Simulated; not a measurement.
`F[BH][GeH2][SH]` + `B/C=N/C` → `B/C=N\BF` + `[CH3][GeH2][SH]`  (redistribution)

Isolated molecules relaxed with PBE0-D4/def2-TZVP; ΔE leaves out vibrations. CCSD(T)/CBS adds triple-zeta CCSD(T) − MP2 to the extrapolated MP2 energy (def2 sets, frozen cores). Double bonds are as drawn, so ΔE can hold a change between cis and trans. For Ge outer-core shells are correlated without core-valence functions, which leaves a few kJ/mol of doubt a bond. Scalar relativity is left out up to krypton. Each species was taken in one conformer, which may not be the lowest. Close contacts that the SMILES don't draw, and that count in the energies: N···B 1.97 Å in `B/C=N\BF`.

```csv
species,HF/def2-TZVPP energy (Eh)
`F[BH][GeH2][SH]`,-2599.47896
`B/C=N/C`,-158.37120
`B/C=N\BF`,-243.57912
`[CH3][GeH2][SH]`,-2514.31729
```

(1) Work out ΔE.

Largest T1 diagnostic among the species: 0.016.

Answers

(1) ΔE = (-243.57912) + (-2514.31729) − (-2599.47896) − (-158.37120) = -0.04625 Eh = -121.4 kJ/mol. CCSD(T)/CBS gives -147.3 kJ/mol.

Leaving LDA and LC-ωPBE aside and taking each functional with its dispersion term where it has one, the values, not all of them listed here, spread over 17.9 kJ/mol, from r2SCAN-D4 to BHLYP-D4. LDA lies −19.7 kJ/mol from PBE without D4. In def2-TZVPP, CCSD(T) changes the Hartree–Fock value by −25.8 kJ/mol (the triples alone add −4.4 kJ/mol) and MP2 changes it by −40.2 kJ/mol.

Wall-clock times of runs on species here (8 to 10 atoms): LC-wPBE/def2-TZVPP single point (4 runs), 2.1 to 2.7 s each; PBE0-D4/def2-TZVPP single point (4 runs), 2 to 3.1 s each; PBE0-D4/def2-TZVP relaxation (4 runs), 17 to 40 s each; PBE0-D4/def2-TZVP vibrational analysis (4 runs), 81 s to 2 min each. They ran on 2 to 4 threads of various AMD EPYC and Arm Neoverse processors (where recorded). Some hosts were shared with other jobs. The program was a development build.
